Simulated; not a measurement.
Tc4+, configuration [Kr] 4d3. Calculated with a radial shooting solver on a logarithmic mesh with Libxc functionals: non-relativistic Kohn-Sham, PBEsol, spin-polarised, spherical densities, point nucleus; open shells are filled with parallel spins first (spin-orbit coupling, left out, can overturn this in heavy ions); relativity is left out, which matters for an element this heavy.

Normalised radial functions P(r) = r R(r), r in bohr:

```
   r/bohr * 3d down, o 4d down (the largest magnitude, 1.6, reaches the edge; | marks zero, & curves that meet)
 0.001523                             &
 0.001745                             &
 0.001983                             &
 0.002272                             &
 0.002582                             &
 0.002958                             &
 0.003362                             &
 0.003852                             &
 0.004378                             &
 0.005016                             &
 0.005701                             &
 0.006531                             &
 0.007423                             &
 0.008505                             &
 0.009666                             &
  0.01107                             &
  0.01259                             &
  0.01442                             &
  0.01639                             &
  0.01878                             &
  0.02134                             &
  0.02445                             &
  0.02779                             &
  0.03184                             o*
  0.03618                             o*
  0.04146                             o*
  0.04712                             |o*
  0.05398                             |o*
  0.06135                             |o *
  0.07029                             |o  *
  0.07989                             | o   *
  0.09153                             |  o   *
    0.104                             |  o     *
   0.1192                             |   o       *
   0.1355                             |    o        *
   0.1552                             |     o          *
   0.1764                             |     o             *
   0.2021                             |      o              *
   0.2297                             |       o                *
   0.2631                             |       o                 *
   0.2991                             |      o                   *
   0.3426                             |     o                    *
   0.3894                             |    o                    *
   0.4461                             | o                    *
   0.5071                             o                   *
   0.5809                         o   |                *
   0.6603                      o      |            *
   0.7564                   o         |        *
   0.8597                 o           |     *
    0.985               o             |   *
    1.119              o              | *
    1.283              o              |*
    1.458               o             |*
     1.67                o            *
    1.898                   o         *
    2.175                     o       *
    2.472                       o     *
    2.832                         o   *
    3.218                           o *
    3.687                            o*
    4.191                            o*
    4.801                             &
```

3d down: eigenvalue -300.91 eV, 0 radial nodes, <r> = 0.398 bohr, 90 % of the charge inside 0.634 bohr. 4d down (empty): eigenvalue -48.050 eV, 1 radial node at r = 0.499 bohr, <r> = 1.43 bohr, 90 % of the charge inside 2.18 bohr.

The run behind this took 0.15 s (wall time) on one thread (processor not recorded).
